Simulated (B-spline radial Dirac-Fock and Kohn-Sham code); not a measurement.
# X-ray scattering factor of Fr⁶⁷⁺

System: Fr⁶⁷⁺, [Ar] 3d2.

Input of the calculation (task.json; shells as n, l, electrons):

```json
{"items": [{
  "Z": 87,
  "q": 67,
  "cfg": [[1, 0, 2], [2, 0, 2], [2, 1, 6], [3, 0, 2], [3, 1, 6], [3, 2, 2]],
  "A": 223,
  "rrms": 5.6951,
  "do": ["scatter"],
  "s": [0.0, 0.04, 0.05, 0.06, 0.07, 0.09, 0.12, 0.15, 0.18, 0.23, 0.29, 0.36, 0.46, 0.57, 0.72, 0.9, 1.13, 1.42, 1.78, 2.23, 2.79, 3.5, 4.39],
  "pz": [0, 0.1, 0.15, 0.21, 0.31, 0.46, 0.68, 0.99, 1.5, 2.1, 3.1, 4.6, 6.7, 9.8, 14.0, 21.0, 31.0, 45.0, 67.0, 97.0, 140.0],
  "hv_scatter": [2000, 8047.8, 10000, 17479.3, 30000, 200000, 500000, 1000000]
}]}
```

Command: `python xray_run.py task.json out`

Method: Dirac-Fock densities. Computed with a radial B-spline solver. f₀ is the Fourier transform of the spherical electron density, S the Waller-Hartree incoherent function, and s = sin θ/λ.

| s (Å⁻¹) | f₀ | S |
| --- | --- | --- |
| 0 | 20.000 | 0.000 |
| 0.04 | 19.997 | 0.004 |
| 0.05 | 19.995 | 0.005 |
| 0.06 | 19.992 | 0.008 |
| 0.07 | 19.990 | 0.011 |
| 0.09 | 19.983 | 0.018 |
| 0.12 | 19.969 | 0.032 |
| 0.15 | 19.952 | 0.049 |
| 0.18 | 19.931 | 0.071 |
| 0.23 | 19.888 | 0.115 |
| 0.29 | 19.822 | 0.183 |
| 0.36 | 19.727 | 0.280 |
| 0.46 | 19.557 | 0.453 |
| 0.57 | 19.325 | 0.686 |
| 0.72 | 18.940 | 1.069 |
| 0.9 | 18.381 | 1.616 |
| 1.13 | 17.538 | 2.419 |
| 1.42 | 16.325 | 3.535 |
| 1.78 | 14.692 | 4.969 |
| 2.23 | 12.651 | 6.687 |
| 2.79 | 10.391 | 8.559 |
| 3.5 | 8.233 | 10.458 |
| 4.39 | 6.573 | 12.214 |

f₀ starts at the number of electrons, 20, and has fallen to half at s ≈ 2.92 Å⁻¹. The sum of ⟨r²⟩ over the electrons is 0.2891 bohr².
